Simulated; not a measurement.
CHFOSi, SMILES `O=C[Si]F` (charge 0, multiplicity 3).

Z-matrix (Å, degrees):
```
C
O 1 1.2055
H 1 1.1032 2 124.63
Si 1 1.9218 3 113.62 2 180.00
F 4 1.6029 1 107.89 3 -179.99
```
Charge 0, spin multiplicity 3.

Frozen-core energies in 6-31g from the program at a geometry from PBE0-D3(BJ)/def2-TZVP; the HF reference has <S^2> = 2.13 and the T1 diagnostic is 0.049.

```csv
level,energy (Ha)
HF,-501.49598
MP2,-501.85413
CCSD,-501.88035
```

Task: Estimate the energies of CCSD(T) and CCSDT(Q), and give each level's difference from CCSDT(Q).

Result: 
```tsv
level	energy (Ha)	difference from CCSDT(Q) (mHa)
MP2	-501.85413	43.28
CCSD	-501.88035	17.06
CCSD(T)	-501.89249	4.92
CCSDT(Q)	-501.89741	0.00
```
